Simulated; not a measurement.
`O[CH2][AlH][Cl]` + `[NH2][Zn][SH]` → `[NH2][Zn][AlH][Cl]` + `OCS`  (formal exchange of groups at the Al–C bond)

Program: an electronic-structure code. Geometries: PBE0-D4/def2-TZVP. ΔE: electronic, gas phase. CCSD(T)/CBS is the MP2 limit (def2-TZVPP, def2-QZVPP) plus CCSD(T) − MP2 in def2-TZVPP, frozen cores. Functionals use def2-TZVPP. Scalar relativity is left out up to krypton. Each species was taken in one conformer, which may not be the lowest.

```tsv
level	ΔE (kJ/mol)
revPBE-D4	72.5
r2SCAN	83.6
```

Problem. What does CCSD(T)/CBS give? (Best estimate.)

Solution. Computed: +86.3 kJ/mol. The listed levels differ from it by -13.8, -2.7 kJ/mol.

Largest T1 diagnostic among the species: 0.015.

At CCSD(T), def2-SVP lies −14.8 kJ/mol from the extrapolated value and def2-TZVPP −4.5 kJ/mol. From PBE to PBE0 (25 % exact exchange), in def2-TZVPP and without D4, ΔE moves by +4.1 kJ/mol.

Wall times of runs on species here: PBE0-D4/def2-TZVP vibrational analysis (4 runs), 34 s to 2.1 min each. They ran on 2 to 4 threads of various Arm Neoverse and Intel Xeon processors. Shared hosts; development build.
